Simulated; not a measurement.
Nb, configuration [Kr] 4d4 5s1 (the NIST ground configuration). Method: scalar-relativistic Kohn-Sham, BLYP, spin-polarised, spherical densities, point nucleus; open shells are filled with parallel spins first (spin-orbit coupling, left out, can overturn this in heavy ions); computed with a radial shooting solver on a logarithmic mesh with Libxc functionals.

Local quantities along the radius. ELF = 1/(1 + alpha^2) is the electron localisation function; alpha = (tau - tau_W)/tau_unif compares the Pauli kinetic energy density with that of the uniform gas (summed over spins). tau is taken from the large components.

```
   r/bohr * ELF (the largest magnitude, 1, reaches the edge; | marks zero)
 0.001226 |                                                      *
 0.001661 |                                                      *
 0.002251 |                                                      *
 0.003051 |                                                      *
 0.004168 |                                                      *
 0.005649 |                                                      *
 0.007656 |                                                      *
  0.01038 |                                                      *
  0.01406 |                                                      *
  0.01906 |                                                     *
  0.02583 |                                                  *
  0.03501 |                                     *
  0.04782 |                  *
  0.06481 |                   *
  0.08784 |                                  *
    0.119 |                                          *
   0.1613 |                              *
   0.2187 |              *
   0.2963 |                             *
   0.4016 |                                          *
   0.5487 |                                *
   0.7436 |          *
    1.008 |                               *
    1.366 |                                         *
    1.851 |                           *
    2.509 |                  *
      3.4 |                     *
    4.608 |                   *
    6.295 |       *
    8.532 |*
    11.56 *
```

On this mesh the ELF has minima near r = 0.056, 0.22, 0.74, 2.5 bohr, which separate the shells, and maxima near 0.12 (0.77), 0.40 (0.78), 1.4 (0.76), 4.0 (0.40).

Run time: the calculation behind this took 0.29 s (wall time) on one thread (processor not recorded).
